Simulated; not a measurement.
Born–Oppenheimer molecular dynamics of H3N + H7OSi2 (14 atoms, charge 1, multiplicity 1). It starts from a relaxed structure.

Theory: RKS PBE-D4/STO-3G.

* ensemble: NVT, Langevin thermostat
* time step: 1 fs
* steps asked: 225
* set temperature: 300 K
* friction: 0.02 /fs
* seed: 899752

First frame:

```xyz
14
Properties=species:S:1:pos:R:3
N -0.260 0.131 -2.117
H -0.594 1.077 -2.460
H -0.952 -0.574 -2.501
H -0.157 0.081 -0.806
H 0.653 -0.055 -2.620
Si -0.624 -1.401 1.153
O -0.081 0.048 0.342
Si 0.899 1.262 1.126
H -1.338 -0.959 2.343
H 0.558 -2.190 1.482
H -1.473 -2.048 0.166
H 2.210 0.673 1.380
H 0.205 1.611 2.358
H 0.952 2.343 0.154
```

Question: What does the run give?

Answer: The run went to its last step.

```yaml
steps_done: 225
time_covered: 225 fs
mean_temperature_over_the_second_half: 266 K
spread_of_the_potential_energy_over_the_second_half: 5.6 meV per atom
mean_potential_energy_of_the_second_half_above_the_start: 30.6 meV per atom
```

The mean temperature of the second half is 11 % below the set value. A run of 0.23 ps of so small a system gives no equilibrium averages. Limits of this set-up: minimal basis.

Question: What happens to the structure?

Answer: No bond is clearly made or broken; grazing contacts change: N1–H4 1.32 → 1.23 Å. It ends as one piece, H10NOSi2 (total charge +1). Pairs count as bonded within 1.25 times the sum of covalent radii (0.12 Å more for H–H). This is one draw of velocities; another would differ in detail.

Question: How do temperature and energy run in time?

Answer: 
| time (fs) | T (K) | potential energy less start (eV) |
| --- | --- | --- |
| 0 | 279 | 0.000 |
| 18 | 235 | 0.230 |
| 36 | 238 | 0.320 |
| 54 | 321 | 0.399 |
| 72 | 331 | 0.385 |
| 90 | 328 | 0.516 |
| 108 | 293 | 0.485 |
| 126 | 249 | 0.525 |
| 144 | 240 | 0.467 |
| 162 | 294 | 0.365 |
| 180 | 252 | 0.445 |
| 198 | 278 | 0.480 |
| 216 | 285 | 0.475 |

Run time: 5.3 min on 1 thread of AMD EPYC 7B13 (Zen 3), with other jobs on the host, peak memory 0.11 GiB.
